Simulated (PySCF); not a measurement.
Species: C9H8Se.
Cartesian coordinates in Å at the PBE0-D3(BJ)/def2-SVP level; atoms count from 1:
```
atom  x, y, z in Å
C1     2.8843   -0.3936   -0.0406
Se2    1.1244   -1.1943   -0.0008
C3     0.1137    0.3732   -0.2872
C4     0.5266    1.6697   -0.4501
C5    -0.6448    2.5046   -0.6396
C6    -1.7692    1.7321   -0.5941
C7    -1.3449    0.3596   -0.3714
C8    -2.1286   -0.7376   -0.2609
C9    -2.2943   -2.1395   -0.0745
C10   -3.3848   -1.4018   -0.2453
H11    2.9859    0.3430    0.7679
H12    3.6085   -1.2053    0.1088
H13    3.0623    0.0841   -1.0135
H14    1.5545    2.0306   -0.4415
H15   -0.6140    3.5841   -0.7939
H16   -2.8035    2.0567   -0.7016
H17   -1.8452   -3.1162    0.0925
H18   -4.4693   -1.3512   -0.3181
```

Computed, not measured: PySCF 2.14.0, PBE0-D3(BJ)/def2-SVP geometry optimisation, gas phase.

Masses are those of the commonest isotopes; rigid-rotor values at the optimised geometry. The values belong to one conformer with, in the numbering `[CH3:1][Se:2][C:3]1=[CH:4][CH:5]=[CH:6][C:7]1=[C:8]1[CH:9]=[CH:10]1`, C1–Se2–C3–C4 -1°.

Q: What are A, B and C (GHz)?

A: Ia = 361.47, Ib = 599.96, Ic = 958.14 u·Å²; 505379 MHz·u·Å²/I gives 1398, 842.4 and 527.5 MHz, that is A = 1.3981, B = 0.8424, C = 0.5275 GHz.

Q: What kind of rotor is it?

A: An asymmetric top. Ray's parameter κ = (2B − A − C)/(A − C) = -0.277; −1 is the prolate and +1 the oblate limit.

Q: What does the inertial defect say?

A: Not planar: Δ = Ic − Ia − Ib = -3.29 u·Å². For a rigid frame Δ = −2 Σ m c², so Σ m c² = 1.65 u·Å² lies off the ab plane: 1.64 from hydrogen and 0.01 from heavier atoms. The atom farthest from that plane is 0.93 Å away.

Q: Give the other two planar moments, Paa and Pbb, and the rms extents of the mass along the axes.

A: Paa = Σ m a² = (Ib + Ic − Ia)/2 = 598.31 and Pbb = Σ m b² = (Ia + Ic − Ib)/2 = 359.83 u·Å². With the mass M = 195.98 u, the rms extents √(P/M) along a, b and c are 1.75, 1.36, 0.09 Å.

Q: Which types of transition are allowed, and where do some lines up to J = 4 fall?

A: The dipole components are |μa| = 1.54 D, |μb| = 3.13 D, |μc| = 0.00 D; the mirror of this Cs structure is the ab plane, so μc vanishes by symmetry (the 0.03 D computed is a residue) and there are no c-type lines. The squared components, which scale the intensities, stand as 0.24 : 1.00 (a : b). Some lines, for components of 0.1 D or more:

```json
{"type": "b", "branch": "Q", "J(Ka,Kc)": "2(1,1) ← 2(0,2)", "MHz": "1286", "lower level (cm⁻¹)": "0.134"}
{"type": "b", "branch": "R", "J(Ka,Kc)": "3(1,2) ← 2(2,1)", "MHz": "2838", "lower level (cm⁻¹)": "0.232"}
{"type": "a", "branch": "Q", "J(Ka,Kc)": "4(1,3) ← 4(1,4)", "MHz": "3009", "lower level (cm⁻¹)": "0.421"}
{"type": "b", "branch": "R", "J(Ka,Kc)": "3(0,3) ← 2(1,2)", "MHz": "3418", "lower level (cm⁻¹)": "0.145"}
{"type": "b", "branch": "Q", "J(Ka,Kc)": "3(3,1) ← 3(2,2)", "MHz": "3621", "lower level (cm⁻¹)": "0.369"}
{"type": "a", "branch": "R", "J(Ka,Kc)": "3(1,2) ← 2(1,1)", "MHz": "4505", "lower level (cm⁻¹)": "0.177"}
{"type": "a", "branch": "R", "J(Ka,Kc)": "4(1,4) ← 3(1,3)", "MHz": "4696", "lower level (cm⁻¹)": "0.265"}
{"type": "b", "branch": "Q", "J(Ka,Kc)": "4(4,0) ← 4(3,1)", "MHz": "4728", "lower level (cm⁻¹)": "0.683"}
{"type": "a", "branch": "R", "J(Ka,Kc)": "4(0,4) ← 3(0,3)", "MHz": "4795", "lower level (cm⁻¹)": "0.259"}
{"type": "a", "branch": "R", "J(Ka,Kc)": "4(2,3) ← 3(2,2)", "MHz": "5399", "lower level (cm⁻¹)": "0.369"}
```

Q: Estimate the classical rotational partition function at 10 K, 50 K and 200 K.

A: Point group Cs, symmetry number σ = 1; q = (√π/σ)·√((kT/h)³/(ABC)), k/h = 20836.6 MHz/K: 6760 at 10 K, 75600 at 50 K, 605000 at 200 K.

No PBE0-D3(BJ)/def2-SVP frequencies stand behind this structure, so it isn't proved a minimum. Zero-point vibration and centrifugal distortion are left out. A rigid rotor knows nothing of internal rotation, which can split or shift real lines.

The PBE0-D3(BJ)/def2-SVP geometry optimisation behind this (18 atoms in its input) took 3.3 min on one thread of Arm Neoverse V1, with a peak memory of 1 GiB. The host was shared, so the time is rough.
